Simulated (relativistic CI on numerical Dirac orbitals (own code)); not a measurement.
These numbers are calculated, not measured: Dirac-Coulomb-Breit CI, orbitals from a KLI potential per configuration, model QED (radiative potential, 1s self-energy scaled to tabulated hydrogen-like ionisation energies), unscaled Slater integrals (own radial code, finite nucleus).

The strongest absorption lines from the ground level of an ion, among the configurations computed and to levels below about 2010 eV (vacuum wavelength in Å, gf): 11.538 (0.13), 13.984 (0.56), 15.763 (0.053), 16.546 (0.58), 17.322 (0.45), 35.958 (4.8), 44.244 (0.21), 49.056 (3.6e-05).

(1) Which ion is it?
A. Bi XXXVIII
B. Rn XLIII
C. Ac XLIV
D. Rn XLI

Answers

(1) D. Rn XLI has 46 electrons and the ground level 4s²4p⁶4d¹⁰ ¹S0; the strongest line goes to 4s²4p⁶4d⁹4f ¹P°1. The pattern of lines fixes the number of electrons, and along that sequence the line energies rise steadily with the charge (about as its square where n changes within one kind of shell, about linearly where n is kept but much faster in heavy ions where fine structure, which grows about as Z⁴, sets the gap, and irregularly where shells cross), which fixes Z. Configurations outside the model, such as inner-shell arrays, can give stronger lines. At this charge energies of transitions that change n are usually good to better than 1 %, and those within a shell (Δn = 0) to a few per cent.

LS names give the leading component of a level, which can be under half, so a name can repeat, a term be missing and a line seem to break the LS rules.

Run time: the calculation behind this took 3 s on one thread of Arm Neoverse N1. The host was shared with other jobs.
